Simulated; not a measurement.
Reactions of CH$_{5}$BBrN, SMILES `NCBBr`.

Calculated with an electronic-structure code (gas phase, PBE0-D4/def2-TZVP geometries, no zero-point term in ΔE). CCSD(T)/CBS is the MP2 limit (def2-TZVPP, def2-QZVPP) plus CCSD(T) − MP2 in def2-TZVPP, frozen cores. This one scheme is used for every species, atoms too. Open shells (•) are unrestricted, without spin–orbit coupling. Spin–orbit coupling would lower the free atoms: a little for B, C; clearly for Br. Elements past krypton have def2 core potentials. Bonds to Br, Cd are less sure, by a few kJ/mol each and by 10 to 20 or more in all where they break to atoms, as the def2 sets lack core-valence functions. Scalar relativity is left out up to krypton. Each species was taken in one conformer, which may not be the lowest.

Problem. Order these by ΔE at CCSD(T)/CBS, lowest first. (Best estimate.)
A. `NCBBr` + `O=CO[SiH3]` → `O=CBBr` + `NCO[SiH3]`
B. `NCBBr` → `CNBBr`
C. `NCBBr` + `[F][Cd][F]` → `NCBF` + `[F][Cd][Br]`
D. `NCBBr` + NH₃ → `NBBr` + CH₃NH₂
E. `NCBBr` → `[BH]Br`• + `[CH2]N`•
F. `NCBBr` + H₂O → `OCBBr` + NH₃
G. `NCBBr` + `NBO` → `NBOCN` + `BBr`
H. `NCBBr` → B• + Br• + C• + 5 H• + N•

Solution. C (-166.3 kJ/mol), B (-141.6 kJ/mol), D (-127.3 kJ/mol), F (+16.0 kJ/mol), G (+76.2 kJ/mol), A (+101.9 kJ/mol), E (+413.3 kJ/mol), H (+3158.6 kJ/mol).

Largest T1 diagnostic: 0.018, for `[F][Cd][F]`.

Wall times of runs on species here (3 to 12 atoms): PBE0-D4/def2-TZVPP single point (18 runs), 0.2 to 8.5 s each; PBE0-D4/def2-TZVP vibrational analysis (17 runs), 0.8 s to 4.5 min each. They ran on 2 to 4 threads of various AMD EPYC and Arm Neoverse processors (where recorded). Some hosts were shared, so the times are rough. The program was a development build.
